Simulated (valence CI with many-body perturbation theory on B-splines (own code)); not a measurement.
# Forbidden lines of Sg LXXXIV

Computed by relativistic CI+MBPT: five valence electrons over a frozen Dirac-Fock core [Ar], radial functions for each j: 7 s, 7 p, 8 d, 6 f, 4 g, 1 h, with the one-electron correlation potential Σ1 (screened to all orders), the two-electron term Σ2, the three-electron term Σ3, Breit, model QED; selected single and double excitations, second order for the rest (own B-spline code, finite nucleus).

The last digits are not significant, and no measured levels were compared; by estimate large intervals hold to a few tenths of a per cent, small ones and those within an open d or f shell to about a per cent. The list stops below the first excitations out of the core. Only levels of the ground parity were solved; by the run's estimate the other parity begins above the list, which can be wrong where configurations are misplaced.

Lines 1 to 10 of 10 in falling wavelength, among levels below 3307.0 × 10³ cm⁻¹, chosen from the decays that carry over 1 % of a level's rate. Wavelengths and rates use the calculated energies. Electric multipoles are in the length gauge, E1 and E2 with the static RPA response of the core. Weak lines are less certain than strong ones. Lines between different terms over intervals too small for the method are left out, as are lines whose strength nearly cancels. The highest levels of a list are the least certain.

Levels are named by their leading jj configuration (3d3/2^4 stands for four electrons in 3d with j = 3/2), which in mixed levels can hold well under half, so a name can repeat and another be missing. Letters in brackets count levels of one name in rising energy.

```tsv
λ vac (Å)	Upper	Lower	Type	A (s⁻¹)	Branch %
1170	(3d3/2^3 3d5/2^2) J=9/2	(3d3/2^3 3d5/2^2) J=7/2 [a]	M1	4.31e+03	2.1
1046	(3d3/2^3 3d5/2^2) J=9/2	(3d3/2^3 3d5/2^2) J=11/2	M1	5.53e+03	2.8
363.2	(3d3/2^3 3d5/2^2) J=5/2 [b]	(3d3/2^3 3d5/2^2) J=5/2 [a]	M1	1.02e+05	2.4
33.88	(3d3/2^3 3d5/2^2) J=5/2 [a]	(3d3/2^4 3d5/2) J=5/2	M1	6.98e+08	100.0
32.52	(3d3/2^3 3d5/2^2) J=7/2 [a]	(3d3/2^4 3d5/2) J=5/2	M1	2.83e+08	99.9
32.06	(3d3/2^3 3d5/2^2) J=3/2	(3d3/2^4 3d5/2) J=5/2	M1	5.89e+08	100.0
31.64	(3d3/2^3 3d5/2^2) J=9/2	(3d3/2^4 3d5/2) J=5/2	E2	1.91e+05	95.1
30.99	(3d3/2^3 3d5/2^2) J=5/2 [b]	(3d3/2^4 3d5/2) J=5/2	M1	3.41e+06	81.4
30.99	(3d3/2^3 3d5/2^2) J=5/2 [b]	(3d3/2^4 3d5/2) J=5/2	E2	6.68e+05	15.9
30.53	(3d3/2^3 3d5/2^2) J=7/2 [b]	(3d3/2^4 3d5/2) J=5/2	M1	1.89e+07	99.9
```

The calculation behind this needed 75 s (wall time) on one thread of Arm Neoverse V1. The host was shared with other jobs.
